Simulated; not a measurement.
C2H7BOS, closed shell: a nudged elastic band.

Input (in.yaml):

```yaml
crystal:
  periodic: [false, false, false]
  atoms:
    - {symbol: B, position_ang: [-0.251234, 0.210053, 0.752447]}
    - {symbol: O, position_ang: [0.301360, 1.053145, -0.155281]}
    - {symbol: C, position_ang: [0.706486, 0.601956, -1.430949]}
    - {symbol: S, position_ang: [-0.729291, 0.912086, 2.357275]}
    - {symbol: H, position_ang: [-0.338874, 2.170705, 2.095706]}
    - {symbol: C, position_ang: [-0.494840, -1.317535, 0.489078]}
    - {symbol: H, position_ang: [1.110244, 1.458476, -1.970537]}
    - {symbol: H, position_ang: [-0.136942, 0.194318, -1.995525]}
    - {symbol: H, position_ang: [1.482671, -0.164747, -1.353764]}
    - {symbol: H, position_ang: [-1.150704, -1.461656, -0.376522]}
    - {symbol: H, position_ang: [-0.945088, -1.832054, 1.338501]}
    - {symbol: H, position_ang: [0.446211, -1.824645, 0.249570]}
basis:
  gaussian: {orbitals: def2-SVP}
hamiltonian: {xc: pbe0, dispersion: d4}
neb:
  images: 5
  climbing: true
  max_iterations: 30
  initial_path: idpp
  final_atoms:
    - {symbol: B, position_ang: [-0.406983, 0.026553, 1.074872]}
    - {symbol: O, position_ang: [-0.149365, 1.060438, -0.131467]}
    - {symbol: C, position_ang: [0.780408, 0.785651, -1.195778]}
    - {symbol: S, position_ang: [-0.256519, 0.856736, 2.540446]}
    - {symbol: H, position_ang: [0.105167, 1.826456, 0.430559]}
    - {symbol: C, position_ang: [-0.708071, -1.398987, 0.516983]}
    - {symbol: H, position_ang: [0.797659, 1.642547, -1.866533]}
    - {symbol: H, position_ang: [1.772882, 0.590257, -0.787085]}
    - {symbol: H, position_ang: [0.407428, -0.089630, -1.720443]}
    - {symbol: H, position_ang: [-1.479986, -1.385759, -0.260204]}
    - {symbol: H, position_ang: [-1.045257, -2.051735, 1.321571]}
    - {symbol: H, position_ang: [0.182636, -1.862429, 0.077080]}
```

Launched with

```bash
dft run in.yaml --threads 8 --pin off --events-out ev --progress --plain --max-ram 19148MiB
```

The run's output:

```
Functional definition: PBE0
  name "PBE0"
  cite "Adamo & Barone, J. Chem. Phys. 110, 6158 (1999) doi:10.1063/1.478522"
  cite "Perdew, Burke & Ernzerhof, Phys. Rev. Lett. 77, 3865 (1996) doi:10.1103/PhysRevLett.77.3865"
  parent pbe
  parameter a = 0.25
  parameter kappa = 0.804
  parameter beta = 0.06672455060314922
  exchange = (1 - a)*pbe_x(kappa = kappa, mu = beta*pi^2/3) + a*exact_x
  correlation = pbe_c(beta = beta)
1195 factors; integrals over basis functions are off by at most 3.2e-4 eV
mean field evaluation 1: about -15726.1775 eV, gradient 5.3e1 eV
mean field evaluation 2: about -15723.4505 eV, gradient 6.4e1 eV
mean field evaluation 4: about -15732.5184 eV, gradient 2.5e0 eV
mean field evaluation 8: about -15732.5794 eV, gradient 2.4e-1 eV
mean field evaluation 16: about -15732.5795 eV, gradient 3.2e-5 eV
mean field -15732.57953659 eV, -578.1616340444 hartree, gradient 3.2e-5 eV, S^2 0.000000; 0 other end points of the search recorded, 0 dependent functions left out
the calculation of the forces begins
reference -15732.57956363 eV, -578.1616350381 hartree; 24, 24 occupied and 85, 85 virtual orbitals, 1195 factors
1197 factors; integrals over basis functions are off by at most 8.7e-4 eV
mean field evaluation 32: about -15730.9584 eV, gradient 8.1e-5 eV
mean field -15730.95843885 eV, -578.1020598010 hartree, gradient 8.1e-5 eV, S^2 0.000000; 0 other end points of the search recorded, 0 dependent functions left out
the calculation of the forces begins
reference -15730.95846554 eV, -578.1020607820 hartree; 24, 24 occupied and 85, 85 virtual orbitals, 1197 factors
WARN: NEB end point (image 0): max|allowed force component| = 5.074e-1 eV/Å (the criterion of neb.relax_end_points is 1.000e-2). That is over neb.f_tol: it is no minimum, so the barrier can be far off. Relax it first
WARN: NEB end point (image 6): max|allowed force component| = 4.066e-1 eV/Å (the criterion of neb.relax_end_points is 1.000e-2). That is over neb.f_tol: it is no minimum, so the barrier can be far off. Relax it first
1195 factors; integrals over basis functions are off by at most 3.9e-4 eV
mean field -15731.82321116 eV, -578.1338395975 hartree, gradient 2.3e-5 eV, S^2 0.000000; 0 other end points of the search recorded, 0 dependent functions left out
the calculation of the forces begins
reference -15731.82323734 eV, -578.1338405596 hartree; 24, 24 occupied and 85, 85 virtual orbitals, 1195 factors
1195 factors; integrals over basis functions are off by at most 4.8e-4 eV
mean field evaluation 64: about -15728.7449 eV, gradient 2.2e-4 eV
mean field -15728.74491812 eV, -578.0207144147 hartree, gradient 4.1e-5 eV, S^2 0.000000; 0 other end points of the search recorded, 0 dependent functions left out
the calculation of the forces begins
reference -15728.74494353 eV, -578.0207153484 hartree; 24, 24 occupied and 85, 85 virtual orbitals, 1195 factors
1195 factors; integrals over basis functions are off by at most 8.8e-4 eV
mean field -15722.79379999 eV, -577.8020148571 hartree, gradient 5.4e-5 eV, S^2 0.000000; 0 other end points of the search recorded, 0 dependent functions left out
the calculation of the forces begins
reference -15722.79382608 eV, -577.8020158161 hartree; 24, 24 occupied and 85, 85 virtual orbitals, 1195 factors
1195 factors; integrals over basis functions are off by at most 6.6e-4 eV
mean field evaluation 96: about -15727.2477 eV, gradient 4.3e-1 eV
mean field -15727.24827278 eV, -577.9657137129 hartree, gradient 6.0e-5 eV, S^2 0.000000; 0 other end points of the search recorded, 0 dependent functions left out
the calculation of the forces begins
reference -15727.24829824 eV, -577.9657146485 hartree; 24, 24 occupied and 85, 85 virtual orbitals, 1195 factors
1197 factors; integrals over basis functions are off by at most 7.1e-4 eV
mean field -15729.75392553 eV, -578.0577947531 hartree, gradient 5.3e-5 eV, S^2 0.000000; 0 other end points of the search recorded, 0 dependent functions left out
the calculation of the forces begins
reference -15729.75395170 eV, -578.0577957146 hartree; 24, 24 occupied and 85, 85 virtual orbitals, 1197 factors
NEB iter   1: max|band force component| = 3.642e0 eV/Å  barrier→ = 9.7800 eV  barrier← = 8.1601 eV  Δτ_max = 0.2000 Å  (195 SCF iters)
NEB iter   2: max|band force component| = 3.023e0 eV/Å  barrier→ = 8.9918 eV  barrier← = 7.3719 eV  Δτ_max = 0.2000 Å  (155 SCF iters)
NEB iter   3: max|band force component| = 4.722e0 eV/Å  barrier→ = 7.1256 eV  barrier← = 5.5057 eV  Δτ_max = 0.1000 Å  (182 SCF iters)
NEB iter   4: max|band force component| = 2.788e0 eV/Å  barrier→ = 6.2617 eV  barrier← = 4.6419 eV  Δτ_max = 0.2000 Å  (150 SCF iters)
NEB iter   5: max|band force component| = 3.292e0 eV/Å  barrier→ = 4.7887 eV  barrier← = 3.1689 eV  Δτ_max = 0.0998 Å  (151 SCF iters)
NEB iter   6: max|band force component| = 2.856e0 eV/Å  barrier→ = 4.1350 eV  barrier← = 2.5152 eV  Δτ_max = 0.1032 Å  (151 SCF iters)
NEB iter   7: max|band force component| = 2.047e0 eV/Å  barrier→ = 3.7930 eV  barrier← = 2.1732 eV  Δτ_max = 0.1013 Å  (146 SCF iters)
NEB iter   8: max|band force component| = 1.473e0 eV/Å  barrier→ = 3.4605 eV  barrier← = 1.8407 eV  Δτ_max = 0.0997 Å  (146 SCF iters)
NEB iter   9: max|band force component| = 7.317e-1 eV/Å  barrier→ = 3.6749 eV  barrier← = 2.0550 eV  Δτ_max = 0.1985 Å  (149 SCF iters)
NEB iter  10: max|band force component| = 4.315e0 eV/Å  barrier→ = 3.9949 eV  barrier← = 2.3750 eV  CI = image 2  Δτ_max = 0.2000 Å  (143 SCF iters)
NEB iter  11: max|band force component| = 4.494e0 eV/Å  barrier→ = 4.0263 eV  barrier← = 2.4064 eV  CI = image 2  Δτ_max = 0.1984 Å  (147 SCF iters)
NEB iter  12: max|band force component| = 4.361e0 eV/Å  barrier→ = 4.1519 eV  barrier← = 2.5321 eV  CI = image 2  Δτ_max = 0.1967 Å  (148 SCF iters)
NEB iter  13: max|band force component| = 4.778e0 eV/Å  barrier→ = 5.3460 eV  barrier← = 3.7262 eV  CI = image 2  Δτ_max = 0.1971 Å  (139 SCF iters)
NEB iter  14: max|band force component| = 4.909e0 eV/Å  barrier→ = 5.7290 eV  barrier← = 4.1091 eV  CI = image 2  Δτ_max = 0.1996 Å  (146 SCF iters)
NEB iter  15: max|band force component| = 4.695e0 eV/Å  barrier→ = 6.4319 eV  barrier← = 4.8120 eV  CI = image 2  Δτ_max = 0.2000 Å  (141 SCF iters)
NEB iter  16: max|band force component| = 4.095e0 eV/Å  barrier→ = 6.3906 eV  barrier← = 4.7708 eV  CI = image 2  Δτ_max = 0.2000 Å  (141 SCF iters)
NEB iter  17: max|band force component| = 3.439e0 eV/Å  barrier→ = 5.9187 eV  barrier← = 4.2989 eV  CI = image 2  Δτ_max = 0.1974 Å  (148 SCF iters)
NEB iter  18: max|band force component| = 3.022e0 eV/Å  barrier→ = 5.9628 eV  barrier← = 4.3430 eV  CI = image 2  Δτ_max = 0.1979 Å  (149 SCF iters)
NEB iter  19: max|band force component| = 2.915e0 eV/Å  barrier→ = 6.0313 eV  barrier← = 4.4115 eV  CI = image 2  Δτ_max = 0.1990 Å  (145 SCF iters)
NEB iter  20: max|band force component| = 3.931e0 eV/Å  barrier→ = 5.9075 eV  barrier← = 4.2876 eV  CI = image 2  Δτ_max = 0.1972 Å  (148 SCF iters)
NEB iter  21: max|band force component| = 3.109e0 eV/Å  barrier→ = 5.6956 eV  barrier← = 4.0757 eV  CI = image 2  Δτ_max = 0.0995 Å  (146 SCF iters)
NEB iter  22: max|band force component| = 2.523e0 eV/Å  barrier→ = 5.6244 eV  barrier← = 4.0046 eV  CI = image 2  Δτ_max = 0.0773 Å  (153 SCF iters)
NEB iter  23: max|band force component| = 1.443e0 eV/Å  barrier→ = 5.4616 eV  barrier← = 3.8418 eV  CI = image 2  Δτ_max = 0.0805 Å  (134 SCF iters)
NEB iter  24: max|band force component| = 9.521e-1 eV/Å  barrier→ = 5.3697 eV  barrier← = 3.7499 eV  CI = image 2  Δτ_max = 0.0992 Å  (144 SCF iters)
NEB iter  25: max|band force component| = 8.673e-1 eV/Å  barrier→ = 5.2609 eV  barrier← = 3.6411 eV  CI = image 2  Δτ_max = 0.0805 Å  (152 SCF iters)
NEB iter  26: max|band force component| = 9.903e-1 eV/Å  barrier→ = 5.1420 eV  barrier← = 3.5221 eV  CI = image 2  Δτ_max = 0.1003 Å  (126 SCF iters)
NEB iter  27: max|band force component| = 1.118e0 eV/Å  barrier→ = 5.0326 eV  barrier← = 3.4127 eV  CI = image 2  Δτ_max = 0.1999 Å  (153 SCF iters)
NEB iter  28: max|band force component| = 2.144e0 eV/Å  barrier→ = 4.8120 eV  barrier← = 3.1922 eV  CI = image 2  Δτ_max = 0.1016 Å  (149 SCF iters)
NEB iter  29: max|band force component| = 1.690e0 eV/Å  barrier→ = 4.7418 eV  barrier← = 3.1220 eV  CI = image 2  Δτ_max = 0.1999 Å  (144 SCF iters)
NEB iter  30: max|band force component| = 1.434e0 eV/Å  barrier→ = 4.5720 eV  barrier← = 2.9522 eV  CI = image 2  Δτ_max = 0.1968 Å  (152 SCF iters)
Error: NEB band did not converge after 30 iterations: max|band force component| = 1.43e0 eV/Å (threshold 5.0e-2); raise `neb.max_iterations` in a new run, which can start from the last band evaluated (`neb.initial_path`, with `crystal.atoms` and `neb.final_atoms` set to its first and last images), add images, or start from endpoints closer to local minima. Where this run's directory can be resumed (`checkpoint.write`), a resume goes on for up to `neb.max_iterations` more; to start a new run from the last band, take its images' positions from the `neb_iteration` event of iteration 30 (`data.images[].positions_ang`), in the event stream of the run that computed that iteration (not this run's, if it was resumed behind it). With `checkpoint.write`, `steps/00-neb/state/checkpoint.json` in the run directory holds the last saved band, under `neb.evaluated.images[].positions_ang` (a band under a hybrid functional on support functions is neither saved nor resumed: `neb.initial_path` says where its path is): check the last entry of `neb.iterations` there, which is earlier than 30 if that iteration was not saved or its write failed. If the band's step has no `state` directory and holds `state.next`, a write was cut short, and the file is under `state.next` instead (behind a loss of power it can be under `state.prev`)
a run's events are kept only if it was started with --events-out <file>, and are in that file

[the SCF lines of later steps are left out]
```

Hardware: 8 CPU threads of an Arm Neoverse V2, shared host. Wall time about 110 s.


The run did not converge within its limit. Two like atoms were exchanged in the final structure, so the band follows another path than the intended step.